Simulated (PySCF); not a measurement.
Hf(C5H4CHO)Cl3, C6H5Cl3HfO (singlet state).
Cartesian coordinates in Å at the PBE0-D3(BJ)/def2-SVP level; atoms count from 1:
```
atom  x, y, z in Å
Hf1    0.4925   -0.0100   -1.4506
C2    -0.8072   -0.0046    0.6832
C3    -2.2822   -0.0422    0.6323
O4    -2.9206   -1.0621    0.6571
C5     0.0452   -1.1450    0.7398
C6     1.3744   -0.6856    0.7945
C7     1.3565    0.7397    0.7818
C8     0.0138    1.1595    0.7207
H9    -2.7752    0.9600    0.5807
H10   -0.3002   -2.1777    0.7255
H11    2.2688   -1.3078    0.8209
H12    2.2322    1.3881    0.7979
H13   -0.3439    2.1881    0.6879
Cl14   2.7071   -0.0146   -2.2348
Cl15  -0.5539    1.8503   -2.4379
Cl16  -0.5416   -1.8700   -2.4327
```

The closed-shell ground state was solved at several levels (PySCF, density fitting, gas phase). Atoms past krypton carry effective core potentials; spin–orbit coupling is left out.

| level | basis functions | total energy (Eh) | HOMO (eV) | LUMO (eV) | gap (eV) | dipole (D) |
| --- | --- | --- | --- | --- | --- | --- |
| B3LYP/def2-SVPD | 299 | -1735.1855 | -7.89 | -2.90 | 4.99 | 4.52 |
| B3LYP/pcSseg-1 (def2-TZVP on Hf) | 256 | -1735.7431 | -7.84 | -2.81 | 5.03 | 4.44 |

(1) What might PBE0/pcSseg-1 (def2-TZVP on Hf) (256 basis functions) give for the same quantities?

(2) Over all these levels, which gives the widest orbital gap and which the narrowest?

(3) How far do the dipole and the HOMO energy spread over the levels?

Results:

(1) Total energy -1734.8647 Eh, HOMO -8.13 eV, LUMO -2.66 eV, gap 5.47 eV, dipole 4.51 D.

(2) PBE0/pcSseg-1 (def2-TZVP on Hf) (global hybrid, 25 % exact exchange) has the widest, 5.47 eV, and B3LYP/def2-SVPD (global hybrid, 20 % exact exchange) the narrowest, 4.99 eV. Functional and basis both differ between the two, so the spread mixes both effects.

(3) The dipole runs from 4.44 to 4.52 D (mean 4.49 D) and the HOMO from -8.13 to -7.84 eV.

Wall time of the runs with 16 atoms in the input: B3LYP/pcSseg-1 Hf:def2-TZVP NMR shielding, 2.6 min; PBE0/pcSseg-1 Hf:def2-TZVP NMR shielding, 4.2 min; TDDFT B3LYP/def2-SVPD, 32 min. They ran on one thread of Intel Xeon at 2.5 GHz. This isn't a like-for-like benchmark. The hosts were shared with other jobs, which can slow a run.
